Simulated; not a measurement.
Results of a calculation; reference values are marked as such.
Species: La41+. Configuration: [Ne] 3s2 3p4 (the NIST ground configuration).

Level of theory: Dirac Kohn-Sham, BLYP, spin-unpolarised, spherical densities, point nucleus; open shells fill j = l - 1/2 first (a radial shooting solver on a logarithmic mesh with Libxc functionals).

Energy parts (hartree):
total: -7023.5174
kinetic: 7609.4160
electron-nucleus: -15452.1156
Hartree: 940.9681
exchange-correlation: -121.7860

Orbitals (lengths in bohr, moments of r in powers of bohr; <r^-3> diverges for s and p1/2):
| orbital | occ. | eigenvalue (hartree) | <1/r> | <r> | <r^4> | <r^-3> |
|---|---|---|---|---|---|---|
| 1s1/2 | 2 | -1514.709 | 62.04 | 0.02506 | 1.915e-06 | - |
| 2s1/2 | 2 | -314.5707 | 14.77 | 0.1057 | 0.0002978 | - |
| 2p1/2 | 2 | -302.7451 | 14.72 | 0.08875 | 0.0001863 | - |
| 2p3/2 | 4 | -287.2019 | 13.40 | 0.09462 | 0.0002284 | 6844 |
| 3s1/2 | 2 | -121.7530 | 5.901 | 0.2588 | 0.008542 | - |
| 3p1/2 | 2 | -117.4073 | 5.835 | 0.2455 | 0.007419 | - |
| 3p3/2 | 2 | -113.5407 | 5.491 | 0.2545 | 0.008465 | 1755 |

The highest occupied level is 3p3/2 at -3089.6 eV. For comparison, the ionisation energy in NIST's Atomic Spectra Database is 3133 eV (theoretical). In exact Kohn-Sham theory the highest level is minus the ionisation energy, but local and semilocal functionals leave it too shallow, through self-interaction and a potential that decays too fast; potentials with the right tail come closer. The density falls to 0.001 e/bohr^3 at r = 0.74 bohr.

Beside tabulated values, note that spin-unpolarised runs miss the spin-polarisation part of the exchange energy of open shells.

The run behind this needed 0.04 s of wall time on one thread (processor not recorded).
